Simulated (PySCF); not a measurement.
NICS in isomers of C7H7FN2.

NICS is the negative of the GIAO shielding at a point without a nucleus: at the ring centre (0) and 1 Å above and below it (1); zz is the component along the ring normal. Level: GIAO PBE0/pcSseg-1 (PySCF, non-relativistic, gas phase) on the GFN2-xTB geometries, one conformer each. Atom numbers follow the mapped SMILES.

Question: Order these rings by mean NICS(1)zz, lowest (most negative) first (ppm).
A. ring C5–C6–C7–C8–N9–C10 in `[H]/[N:1]=[CH:2]/[C@@H:3]([F:4])[c:5]1[cH:6][cH:7][cH:8][n:9][cH:10]1`
B. ring C3–C4–C5–N7–N8 in `[CH:1]#[C:2][c:3]1[cH:4][c:5]([F:6])[n:7][n:8]1[CH2:9][CH3:10]`
C. ring C3–C4–N6–N7–C9 in `[CH:1]#[C:2][c:3]1[c:4]([CH3:5])[n:6][n:7]([CH3:8])[c:9]1[F:10]`
D. ring C3–C4–N5–N6–C7–C9 in `[CH2:1]=[CH:2][c:3]1[cH:4][n:5][n:6][c:7]([CH3:8])[c:9]1[F:10]`

Answer: A (-28.4), B (-26.0), D (-24.8), C (-23.8).

```tsv
SMILES	ring	NICS(0)	NICS(1)	NICS(1)zz	HOMA	rms pucker (Å)	ring atoms with four or more neighbours
[H]/N=C/[C@@H](F)c1cccnc1	6-membered ring with N; formal bonds all aromatic	-7.3	-11.2	-28.4	0.99	0.00	0
C#Cc1cc(F)nn1CC	5-membered ring with 2 N; formal bonds all aromatic	-14.4	-10.8	-26.0	0.97	0.00	0
C=Cc1cnnc(C)c1F	6-membered ring with 2 N; formal bonds all aromatic	-6.6	-10.9	-24.8	0.96	0.01	0
C#Cc1c(C)nn(C)c1F	5-membered ring with 2 N; formal bonds all aromatic	-14.0	-10.4	-23.8	0.91	0.00	0
```

NICS(0) gives another order. The isotropic NICS(1) gives another order. Over the 4 rings with a HOMA value its correlation coefficient with NICS(1)zz is -0.87. HOMA uses Krygowski's 1993 parameters. NICS(1) and NICS(1)zz are means over the two faces.

Run times: 4 timed runs behind this (PBE0/pcSseg-1 NMR shielding; inputs of 17 atoms) needed 47 s to 2.2 min of wall time each, on one thread of Arm Neoverse V1 or Intel Xeon at 2.5 GHz (where recorded). Some hosts were shared, so the times are rough.
